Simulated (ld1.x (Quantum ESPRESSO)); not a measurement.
**Transferability test, TM potential for U**

U, norm-conserving Troullier–Martins (Kleinman–Bylander form), made with ld1.x (Quantum ESPRESSO) 7.5 (LDA (PZ), scalar-relativistic). Core [Xe] 4f14 5d10, reference 5f3 6s2 6p6 6d1 7s1.75 7p0 (charge +0.25). Waves: 6s (bound): rc 2.40 bohr; 6p (bound): rc 2.05 bohr; 6d (bound): rc 3.75 bohr; 5f (bound): rc 1.05 bohr. Local part: all-electron potential smoothed inside 2.80 bohr (lloc = -2). Core correction: Bessel-smoothed model core inside 0.95 bohr.

Occupied shells without a wave of their own: 7s. They enter only through the test configuration that unscreens the potential, and ld1.x also counts them in the model core charge.

Energies are relative to the spin-unpolarised reference configuration 5f3 6s2 6p6 6d1 7s1.75 7p0; without spin polarisation the order of configurations can differ from experiment. Spin-polarised rows fill each open shell by Hund’s rule, majority spin first. Not all tests gave a result: 1 of 9 tests not solved or not reliable.

ld1.x takes every shell without a wave as core, so the model core holds the 7s electrons as well and exchange and correlation see them twice. This cancels in the reference configuration, but the file is broken for other ones, and its errors say nothing about a proper core correction.

| valence configuration | charge | ΔE all-electron (eV) | error AE − PS (meV) |
| --- | --- | --- | --- |
| 5f3 6s2 6p6 6d1 7s2 7p0 | 0 | -1.253 | +56 |
| 5f3 6s2 6p6 6d1 7s1 7p0 | +1 | 5.678 | -299 |
| 5f3 6s2 6p6 6d1 7s0 7p0 | +2 | 18.024 | -1114 |
| 5f3 6s2 6p6 6d1 7s1 7p1 | 0 | 2.028 | -258 |
| 5f3 6s2 6p6 6d0 7s2 7p1 | 0 | 0.419 | +16 |
| 5f3 6s2 6p6 6d1 7s0 7p2 | 0 | 5.548 | -691 |
| 5f3 6s2 6p6 6d1 7s1.75 7p0 (spin-polarised) | +0.25 | -1.429 | -14 |
| 5f3 6s2 6p6 6d1 7s2 7p0 (spin-polarised) | 0 | -2.591 | +51 |

The run behind this took 2.3 s (wall time) on one thread (processor not recorded).
